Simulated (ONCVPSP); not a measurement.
Scattering properties, ONCV potential for U

ONCVPSP 4.0.1 input, shortened (lines: element, Z, core and valence counts, functional; n l f; lmax; l rc ep ncon nbas qcut; lloc lpopt rc5 dvloc0; l nproj debl; icmod fcfact rcfact), PBE, scalar-relativistic:

```
  U 92.00   13    5        4      upf
    1    0    2.00
    2    0    2.00
    2    1    6.00
    3    0    2.00
    3    1    6.00
    3    2   10.00
    4    0    2.00
    4    1    6.00
    4    2   10.00
    4    3   14.00
    5    0    2.00
    5    1    6.00
    5    2   10.00
    5    3    3.00
    6    0    2.00
    6    1    6.00
    6    2    1.00
    7    0    2.00
    3
    0    2.65    0.00    3    6    4.40
    1    1.80    0.00    3    7    5.50
    2    3.95    0.00    5   10    4.20
    3    1.90    0.00    5   10    9.30
    4    5    1.50   -1.00
    0    2    3.70
    1    2    1.90
    2    1    1.70
    3    2    1.90
    3    3.75    1.50
```

The phase is arctan(r·R′/R) of the radial function R(r), unwrapped; energies in Ha, scanned from -3 to 5 Ha. A pole is an energy at which the radial function vanishes at the test radius. The pseudo phase is shifted by a multiple of π to meet the all-electron one at the reference energy, and phase errors are pseudo minus all-electron; the curves can meet again beyond the range given. Levels narrower than the energy grid can be missing from the lists of poles.

```csv
channel,radius (bohr),reference energy (Ha),"poles, all-electron","poles, pseudo",unbroken range about the reference energy with phases within 0.05 rad,phase error 1 Ha above the reference energy (rad)
s,2.69,-0.16,"-1.68, 2.06","-1.68, -1.41, 2.02",-1.4 to 3.2,-0.000
p,1.82,-0.85,1.38,"1.38, 3.32",below 3.0,-0.000
d,4.02,-0.09,"0.07, 1.52, 3.87","0.07, 1.12, 1.98, 4.35",below 0.4,-0.099
f,1.93,-0.12,0.39,0.39,the whole range,+0.000
```

Note: ghosts flagged at negative energy: s at -38.5 eV; GHOST(+) flagged for p at 89.9 eV. A true bound ghost makes a file unfit for plane-wave use.

Phases in the p channel:

```csv
E (Ha),all-electron,pseudo
-2.98,1.079,1.077
-2.76,1.017,1.015
-2.54,0.934,0.931
-2.32,0.817,0.814
-2.10,0.648,0.645
-1.88,0.399,0.397
-1.66,0.054,0.052
-1.44,-0.340,-0.341
-1.22,-0.681,-0.681
-1.00,-0.926,-0.926
-0.78,-1.093,-1.093
-0.56,-1.209,-1.209
-0.34,-1.292,-1.292
-0.12,-1.355,-1.355
0.10,-1.405,-1.405
0.32,-1.444,-1.444
0.54,-1.478,-1.478
0.76,-1.506,-1.506
0.98,-1.531,-1.531
1.20,-1.554,-1.554
1.42,-1.575,-1.575
1.64,-1.594,-1.594
1.86,-1.613,-1.613
2.08,-1.631,-1.632
2.30,-1.649,-1.652
2.52,-1.668,-1.673
2.74,-1.688,-1.698
2.96,-1.709,-1.737
3.18,-1.732,-1.922
3.40,-1.758,-4.797
3.62,-1.788,-4.867
3.84,-1.825,-4.907
4.06,-1.869,-4.947
4.28,-1.925,-4.991
4.50,-2.001,-5.046
4.72,-2.108,-5.117
4.94,-2.267,-5.215
```

The phases are scanned on a grid, which can step over a narrow ghost, so a range of agreement may be shorter than given.

The ONCVPSP run behind this took 4.5 s on one thread (processor not recorded).
